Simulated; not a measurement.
**Nudged elastic band run: CH4INOSi**

The input (input.yaml):

```yaml
crystal:
  periodic: [false, false, false]
  atoms:
    - { symbol: "N", position_ang: [1.133194, 1.484578, -0.373094] }
    - { symbol: C, position_ang: [1.031713, 0.30782, -0.824008] }
    - { symbol: I, position_ang: [2.347717, -0.309381, -2.411473] }
    - { symbol: O, position_ang: [0.215341, -0.713476, -0.499337] }
    - { symbol: Si, position_ang: [-1.027568, -0.631959, 0.691546] }
    - { symbol: H, position_ang: [0.467203, 1.693234, 0.390275] }
    - { symbol: H, position_ang: [-1.628116, -1.998059, 0.679958] }
    - { symbol: H, position_ang: [-2.024702, 0.420854, 0.301636] }
    - { symbol: H, position_ang: [-0.426382, -0.300011, 2.027398] }
basis:
  gaussian: { orbitals: def2-SVP }
hamiltonian:
  xc: pbe
neb:
  order_check: false
  images: 9
  f_tol: 0.05
  max_iterations: 60
  final_atoms:
    - { symbol: "N", position_ang: [0.92690794, 1.71348431, -0.47621214] }
    - { symbol: C, position_ang: [0.84337692, 0.52098243, -0.82928424] }
    - { symbol: I, position_ang: [2.02089044, -0.34514913, -2.40356919] }
    - { symbol: O, position_ang: [-0.02220063, -0.41888521, -0.27846394] }
    - { symbol: Si, position_ang: [-1.21638293, -0.01252567, 1.44275708] }
    - { symbol: H, position_ang: [0.27691337, 1.92444252, 0.3152736] }
    - { symbol: H, position_ang: [-2.3117782, -0.85346618, 0.75642067] }
    - { symbol: H, position_ang: [0.11953499, -1.32616898, -0.62623691] }
    - { symbol: H, position_ang: [-0.5488619, -1.24911409, 2.08221607] }
  initial_path:
    images:
      - { positions_ang: [[1.133194, 1.484578, -0.373094], [1.031713, 0.30782, -0.824008], [2.347717, -0.309381, -2.411473], [0.215341, -0.713476, -0.499337], [-1.027568, -0.631959, 0.691546], [0.467203, 1.693234, 0.390275], [-1.628116, -1.998059, 0.679958], [-2.024702, 0.420854, 0.301636], [-0.426382, -0.300011, 2.027398]] }
      - { positions_ang: [[1.14820769, 1.46658295, -0.33843167], [1.00230685, 0.31336185, -0.81969037], [2.2749278, -0.26892763, -2.43124165], [0.17721439, -0.68175799, -0.48904912], [-1.04912031, -0.60243235, 0.70846032], [0.49104028, 1.67695956, 0.43600205], [-1.66736872, -1.95248629, 0.72950398], [-1.86434603, 0.27273016, 0.14528443], [-0.42446194, -0.27043025, 2.04206302]] }
      - { positions_ang: [[1.16322138, 1.4485879, -0.30376934], [0.9729007, 0.3189037, -0.81537273], [2.2021386, -0.22847427, -2.45101029], [0.13908777, -0.65003997, -0.47876123], [-1.07067262, -0.5729057, 0.72537465], [0.51487755, 1.66068512, 0.48172909], [-1.70662144, -1.90691358, 0.77904996], [-1.70399007, 0.12460631, -0.01106713], [-0.42254188, -0.2408495, 2.05672803]] }
      - { positions_ang: [[1.17823507, 1.43059285, -0.26910702], [0.94349456, 0.32444554, -0.8110551], [2.1293494, -0.1880209, -2.47077894], [0.10096116, -0.61832196, -0.46847335], [-1.09222492, -0.54337906, 0.74228897], [0.53871483, 1.64441068, 0.52745614], [-1.74587417, -1.86134087, 0.82859593], [-1.5436341, -0.02351753, -0.1674187], [-0.42062182, -0.21126875, 2.07139305]] }
      - { positions_ang: [[1.19324876, 1.4125978, -0.23444469], [0.91408841, 0.32998739, -0.80673746], [2.05656019, -0.14756753, -2.49054758], [0.06283454, -0.58660395, -0.45818546], [-1.11377723, -0.51385241, 0.75920329], [0.5625521, 1.62813624, 0.57318319], [-1.78512689, -1.81576816, 0.87814191], [-1.38327813, -0.17164138, -0.32377026], [-0.41870175, -0.181688, 2.08605806]] }
      - { positions_ang: [[1.20826245, 1.39460275, -0.19978236], [0.88468226, 0.33552924, -0.80241983], [1.98377099, -0.10711417, -2.51031623], [0.02470793, -0.55488594, -0.44789758], [-1.13532954, -0.48432576, 0.77611761], [0.58638938, 1.6118618, 0.61891024], [-1.82437961, -1.77019545, 0.92768789], [-1.22292216, -0.31976522, -0.48012183], [-0.41678169, -0.15210724, 2.10072308]] }
      - { positions_ang: [[1.15199155, 1.45837906, -0.25506832], [0.87642119, 0.37261988, -0.80779271], [1.99119488, -0.15472116, -2.48896682], [0.01532622, -0.52768579, -0.41401085], [-1.15154022, -0.38996574, 0.90944551], [0.52449418, 1.67437794, 0.55818291], [-1.92185933, -1.5868496, 0.89343445], [-0.95443073, -0.52104597, -0.50934484], [-0.44319773, -0.37150861, 2.09702167]] }
      - { positions_ang: [[1.09572065, 1.52215538, -0.31035427], [0.86816012, 0.40971052, -0.81316559], [1.99861877, -0.20232815, -2.46761741], [0.00594451, -0.50048565, -0.38012412], [-1.1677509, -0.29560572, 1.0427734], [0.46259897, 1.73689408, 0.49745558], [-2.01933905, -1.40350375, 0.859181], [-0.6859393, -0.72232673, -0.53856786], [-0.46961377, -0.59090998, 2.09332027]] }
      - { positions_ang: [[1.03944975, 1.58593169, -0.36564023], [0.85989905, 0.44680116, -0.81853847], [2.00604266, -0.24993514, -2.446268], [-0.0034372, -0.4732855, -0.3462374], [-1.18396158, -0.20124571, 1.17610129], [0.40070377, 1.79941023, 0.43672825], [-2.11681877, -1.22015789, 0.82492756], [-0.41744787, -0.92360748, -0.56779088], [-0.49602982, -0.81031135, 2.08961887]] }
      - { positions_ang: [[0.98317885, 1.649708, -0.42092618], [0.85163799, 0.48389179, -0.82391136], [2.01346655, -0.29754214, -2.4249186], [-0.01281892, -0.44608536, -0.31235067], [-1.20017225, -0.10688569, 1.30942919], [0.33880857, 1.86192637, 0.37600093], [-2.21429849, -1.03681204, 0.79067411], [-0.14895644, -1.12488823, -0.59701389], [-0.52244586, -1.02971272, 2.08591747]] }
      - { positions_ang: [[0.92690794, 1.71348431, -0.47621214], [0.84337692, 0.52098243, -0.82928424], [2.02089044, -0.34514913, -2.40356919], [-0.02220063, -0.41888521, -0.27846394], [-1.21638293, -0.01252567, 1.44275708], [0.27691337, 1.92444252, 0.3152736], [-2.3117782, -0.85346618, 0.75642067], [0.11953499, -1.32616898, -0.62623691], [-0.5488619, -1.24911409, 2.08221607]] }
```

Launched with:

```bash
$ dft run input.yaml --threads 2 --pin off --max-ram 3072MiB --backend cpu --events-out ev --progress --plain --runs-dir out
```

Output, in part (warnings, iteration lines, the closing report on the highest movable image, with atoms numbered from 0):

```
NEB end point (image 0): max|allowed force component| = 1.882e-2 eV/Å (the criterion of neb.relax_end_points is 1.000e-2)
NEB end point (image 10): max|allowed force component| = 1.586e-2 eV/Å (the criterion of neb.relax_end_points is 1.000e-2)
NEB iter   1: max|band force component| = 3.866e1 eV/Å  barrier→ = 10.1597 eV  barrier← = 7.8578 eV  Δτ_max = 0.1995 Å  (331 SCF iters)
NEB iter   2: max|band force component| = 4.988e0 eV/Å  barrier→ = 4.1006 eV  barrier← = 1.7987 eV  Δτ_max = 0.1981 Å  (328 SCF iters)
NEB iter   3: max|band force component| = 3.365e0 eV/Å  barrier→ = 3.4372 eV  barrier← = 1.1353 eV  Δτ_max = 0.2000 Å  (314 SCF iters)
NEB iter   4: max|band force component| = 1.366e0 eV/Å  barrier→ = 3.6601 eV  barrier← = 1.3582 eV  Δτ_max = 0.1679 Å  (316 SCF iters)
NEB iter   5: max|band force component| = 9.350e-1 eV/Å  barrier→ = 3.7096 eV  barrier← = 1.4077 eV  Δτ_max = 0.2000 Å  (281 SCF iters)
NEB iter   6: max|band force component| = 1.721e0 eV/Å  barrier→ = 3.2316 eV  barrier← = 0.9297 eV  Δτ_max = 0.0999 Å  (306 SCF iters)
NEB iter   7: max|band force component| = 8.913e-1 eV/Å  barrier→ = 3.1053 eV  barrier← = 0.8034 eV  Δτ_max = 0.1026 Å  (280 SCF iters)
NEB iter   8: max|band force component| = 1.269e0 eV/Å  barrier→ = 2.9841 eV  barrier← = 0.6822 eV  Δτ_max = 0.0501 Å  (281 SCF iters)
NEB iter   9: max|band force component| = 5.069e-1 eV/Å  barrier→ = 2.8949 eV  barrier← = 0.5930 eV  CI = image 5  Δτ_max = 0.1010 Å  (284 SCF iters)
NEB iter  10: max|band force component| = 6.106e-1 eV/Å  barrier→ = 3.0058 eV  barrier← = 0.7039 eV  CI = image 5  Δτ_max = 0.1009 Å  (279 SCF iters)
NEB iter  11: max|band force component| = 4.895e-1 eV/Å  barrier→ = 2.9963 eV  barrier← = 0.6944 eV  CI = image 5  Δτ_max = 0.2000 Å  (277 SCF iters)
NEB iter  12: max|band force component| = 6.767e-1 eV/Å  barrier→ = 2.9618 eV  barrier← = 0.6600 eV  CI = image 5  Δτ_max = 0.2000 Å  (287 SCF iters)
NEB iter  13: max|band force component| = 6.794e-1 eV/Å  barrier→ = 2.9743 eV  barrier← = 0.6724 eV  CI = image 5  Δτ_max = 0.2000 Å  (277 SCF iters)
NEB iter  14: max|band force component| = 4.408e-1 eV/Å  barrier→ = 3.0042 eV  barrier← = 0.7023 eV  CI = image 5  Δτ_max = 0.1304 Å  (273 SCF iters)
NEB iter  15: max|band force component| = 4.272e-1 eV/Å  barrier→ = 3.0150 eV  barrier← = 0.7132 eV  CI = image 5  Δτ_max = 0.0669 Å  (283 SCF iters)
NEB iter  16: max|band force component| = 2.859e-1 eV/Å  barrier→ = 2.9939 eV  barrier← = 0.6921 eV  CI = image 5  Δτ_max = 0.0671 Å  (284 SCF iters)
NEB iter  17: max|band force component| = 1.903e-1 eV/Å  barrier→ = 2.9857 eV  barrier← = 0.6839 eV  CI = image 5  Δτ_max = 0.0666 Å  (274 SCF iters)
NEB iter  18: max|band force component| = 2.065e-1 eV/Å  barrier→ = 2.9800 eV  barrier← = 0.6782 eV  CI = image 5  Δτ_max = 0.0334 Å  (269 SCF iters)
NEB iter  19: max|band force component| = 2.236e-1 eV/Å  barrier→ = 2.9768 eV  barrier← = 0.6749 eV  CI = image 5  Δτ_max = 0.0167 Å  (285 SCF iters)
NEB iter  20: max|band force component| = 1.547e-1 eV/Å  barrier→ = 2.9750 eV  barrier← = 0.6732 eV  CI = image 5  Δτ_max = 0.0167 Å  (282 SCF iters)
NEB iter  21: max|band force component| = 9.568e-2 eV/Å  barrier→ = 2.9734 eV  barrier← = 0.6716 eV  CI = image 5  Δτ_max = 0.0167 Å  (281 SCF iters)
NEB iter  22: max|band force component| = 9.925e-2 eV/Å  barrier→ = 2.9719 eV  barrier← = 0.6700 eV  CI = image 5  Δτ_max = 0.0083 Å  (281 SCF iters)
NEB iter  23: max|band force component| = 9.470e-2 eV/Å  barrier→ = 2.9711 eV  barrier← = 0.6692 eV  CI = image 5  Δτ_max = 0.0083 Å  (274 SCF iters)
NEB iter  24: max|band force component| = 9.380e-2 eV/Å  barrier→ = 2.9703 eV  barrier← = 0.6685 eV  CI = image 5  Δτ_max = 0.0083 Å  (275 SCF iters)
NEB iter  25: max|band force component| = 9.276e-2 eV/Å  barrier→ = 2.9696 eV  barrier← = 0.6678 eV  CI = image 5  Δτ_max = 0.0167 Å  (275 SCF iters)
NEB iter  26: max|band force component| = 9.100e-2 eV/Å  barrier→ = 2.9682 eV  barrier← = 0.6663 eV  CI = image 5  Δτ_max = 0.0167 Å  (283 SCF iters)
NEB iter  27: max|band force component| = 9.316e-2 eV/Å  barrier→ = 2.9667 eV  barrier← = 0.6649 eV  CI = image 5  Δτ_max = 0.0083 Å  (284 SCF iters)
NEB iter  28: max|band force component| = 8.921e-2 eV/Å  barrier→ = 2.9660 eV  barrier← = 0.6642 eV  CI = image 5  Δτ_max = 0.0042 Å  (276 SCF iters)
NEB iter  29: max|band force component| = 8.770e-2 eV/Å  barrier→ = 2.9657 eV  barrier← = 0.6639 eV  CI = image 5  Δτ_max = 0.0083 Å  (259 SCF iters)
NEB iter  30: max|band force component| = 8.735e-2 eV/Å  barrier→ = 2.9650 eV  barrier← = 0.6632 eV  CI = image 5  Δτ_max = 0.0083 Å  (275 SCF iters)
NEB iter  31: max|band force component| = 8.556e-2 eV/Å  barrier→ = 2.9643 eV  barrier← = 0.6625 eV  CI = image 5  Δτ_max = 0.0167 Å  (274 SCF iters)
NEB iter  32: max|band force component| = 8.321e-2 eV/Å  barrier→ = 2.9630 eV  barrier← = 0.6611 eV  CI = image 5  Δτ_max = 0.0167 Å  (267 SCF iters)
NEB iter  33: max|band force component| = 8.118e-2 eV/Å  barrier→ = 2.9617 eV  barrier← = 0.6598 eV  CI = image 5  Δτ_max = 0.0167 Å  (284 SCF iters)
NEB iter  34: max|band force component| = 7.687e-2 eV/Å  barrier→ = 2.9604 eV  barrier← = 0.6586 eV  CI = image 5  Δτ_max = 0.0333 Å  (274 SCF iters)
NEB iter  35: max|band force component| = 7.034e-2 eV/Å  barrier→ = 2.9581 eV  barrier← = 0.6563 eV  CI = image 5  Δτ_max = 0.0666 Å  (272 SCF iters)
NEB iter  36: max|band force component| = 5.578e-1 eV/Å  barrier→ = 2.9541 eV  barrier← = 0.6522 eV  CI = image 5  Δτ_max = 0.0335 Å  (280 SCF iters)
NEB iter  37: max|band force component| = 1.147e-1 eV/Å  barrier→ = 2.9522 eV  barrier← = 0.6504 eV  CI = image 5  Δτ_max = 0.0666 Å  (276 SCF iters)
NEB iter  38: max|band force component| = 1.771e-1 eV/Å  barrier→ = 2.9495 eV  barrier← = 0.6476 eV  CI = image 5  Δτ_max = 0.0333 Å  (282 SCF iters)
NEB iter  39: max|band force component| = 7.090e-2 eV/Å  barrier→ = 2.9481 eV  barrier← = 0.6462 eV  CI = image 5  Δτ_max = 0.0667 Å  (275 SCF iters)
NEB iter  40: max|band force component| = 2.161e-1 eV/Å  barrier→ = 2.9472 eV  barrier← = 0.6453 eV  CI = image 5  Δτ_max = 0.0334 Å  (284 SCF iters)
NEB iter  41: max|band force component| = 5.556e-2 eV/Å  barrier→ = 2.9466 eV  barrier← = 0.6447 eV  CI = image 5  Δτ_max = 0.0673 Å  (279 SCF iters)
NEB iter  42: max|band force component| = 2.789e-1 eV/Å  barrier→ = 2.9462 eV  barrier← = 0.6444 eV  CI = image 5  Δτ_max = 0.0335 Å  (274 SCF iters)
NEB iter  43: max|band force component| = 3.141e-1 eV/Å  barrier→ = 2.9460 eV  barrier← = 0.6442 eV  CI = image 5  Δτ_max = 0.0167 Å  (279 SCF iters)
NEB iter  44: max|band force component| = 1.205e-1 eV/Å  barrier→ = 2.9459 eV  barrier← = 0.6440 eV  CI = image 5  Δτ_max = 0.0334 Å  (270 SCF iters)
NEB iter  45: max|band force component| = 1.435e-1 eV/Å  barrier→ = 2.9458 eV  barrier← = 0.6440 eV  CI = image 5  Δτ_max = 0.0166 Å  (277 SCF iters)
NEB iter  46: max|band force component| = 6.932e-2 eV/Å  barrier→ = 2.9458 eV  barrier← = 0.6440 eV  CI = image 5  Δτ_max = 0.0167 Å  (283 SCF iters)
NEB iter  47: max|band force component| = 3.263e-2 eV/Å  barrier→ = 2.9458 eV  barrier← = 0.6439 eV  CI = image 5  Δτ_max = 0.0000 Å  (528 SCF iters)
Total energy: -20599.04375835 eV, -757.0008955859 hartree
Atom 0 at     1.445708     1.108466     0.080398 Å, force    -0.000441    -0.000722     0.000301 eV/Å
Atom 1 at     0.959496     0.317427    -0.769299 Å, force    -0.001993     0.002465    -0.000650 eV/Å
Atom 2 at     1.720865     0.265645    -2.773011 Å, force     0.000109    -0.000055     0.000104 eV/Å
Atom 3 at    -0.046469    -0.613569    -0.616373 Å, force     0.002108    -0.003486     0.000483 eV/Å
Atom 4 at    -1.542787    -0.519128     0.759557 Å, force     0.000807    -0.000204     0.001009 eV/Å
Atom 5 at     0.963775     1.038262     0.996663 Å, force     0.000939     0.000199    -0.000368 eV/Å
Atom 6 at    -1.272546    -1.816542     1.498188 Å, force    -0.001143    -0.000760    -0.000301 eV/Å
Atom 7 at    -1.188554    -0.336416    -0.908805 Å, force    -0.000012     0.001543    -0.000468 eV/Å
Atom 8 at    -0.951088     0.509457     1.715583 Å, force    -0.000374     0.001019    -0.000110 eV/Å
Dipole moment:    -0.297593    -0.096919     0.151868 e Å
```

It converged. The profile has 2 maxima (images 5, 8) with wells between them (image 6): this band takes more than one step, which may be the mechanism or a detour left from its start path. Neighbouring images differ by up to 2.0 eV, so the band resolves the path poorly. A vibrational analysis at the climbing image gives one clearly imaginary mode, 1197i cm⁻¹: a first-order saddle point. The orbitals stay closed-shell, which can raise the energy where a bond breaks towards radicals; this wasn't checked here.

Final band (atoms are numbered from 1 in the order of the input):

| image | path coordinate (Å) | energy (kJ/mol) | Si5–H8 (Å) | O4–H8 (Å) |
| --- | --- | --- | --- | --- |
| 0 | 0.00 | 0.0 | 1.50 | 2.64 |
| 1 | 0.75 | 1.2 | 1.50 | 2.62 |
| 2 | 1.51 | 3.1 | 1.50 | 2.62 |
| 3 | 2.26 | 5.1 | 1.50 | 2.59 |
| 4 | 3.02 | 95.6 | 1.49 | 1.98 |
| 5 | 3.77 | 284.2 | 1.72 | 1.21 |
| 6 | 4.79 | 223.6 | 2.63 | 0.98 |
| 7 | 5.80 | 228.0 | 2.74 | 0.98 |
| 8 | 6.82 | 230.7 | 2.78 | 0.98 |
| 9 | 7.83 | 226.3 | 2.81 | 0.98 |
| 10 | 8.84 | 222.1 | 2.79 | 0.98 |

Run time: 8.6 min on 2 threads of AMD EPYC 9R14 (Zen 4), on a shared host, peak memory 0.17 GiB.
